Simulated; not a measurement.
Trial structure: [Ge3H7]+ (intended: bonds 2 Ge–Ge, 7 Ge–H), torsions set: Ge1-Ge2-Ge3-H8 = -60 deg, H4-Ge1-Ge2-Ge3 = 90 deg.

```xyz
10

Ge     2.3384     0.5348     0.0789
Ge    -0.0136    -0.0805    -0.4724
Ge    -2.3241    -0.4770     0.3820
H      3.0745    -0.7390     0.3841
H      2.3185     1.4722     1.2562
H      2.8899     1.1999    -1.1483
H     -0.0795    -0.2388    -2.0331
H     -2.2437    -1.5975     1.3790
H     -3.1345    -0.8703    -0.8230
H     -2.8258     0.7965     0.9964
```
Charge +1, spin multiplicity 1.

Problem. Does this structure survive relaxation with PBE0/def2-TZVP, restricted, and what comes out?

Solution. After 47 energy evaluations the energy has fallen by 4.29 kcal/mol and the intended bonds are there. The end point (C1): minimum. The set torsions now read -121, 128°.

Final geometry:
```xyz
10

Ge     2.1679     0.6814     0.0598
Ge     0.0646    -0.4409    -0.5427
Ge    -2.2143    -0.3455     0.3767
H      3.1660    -0.4685     0.1964
H      1.9106     1.4644     1.3417
H      2.4259     1.5550    -1.1710
H      0.1974    -1.3881    -1.7562
H     -2.4750    -1.7982     0.7806
H     -3.0511     0.1001    -0.8239
H     -2.1919     0.6406     1.5383
```

Bonds are judged by distance (1.2 times the sum of covalent radii, 1.32 for bridging hydrogen, 1.5 where pieces are held stiffly; atoms across a flat four-ring of two O, N, S or halogen bridges, and doubly bridged s-block atoms, are not joined).
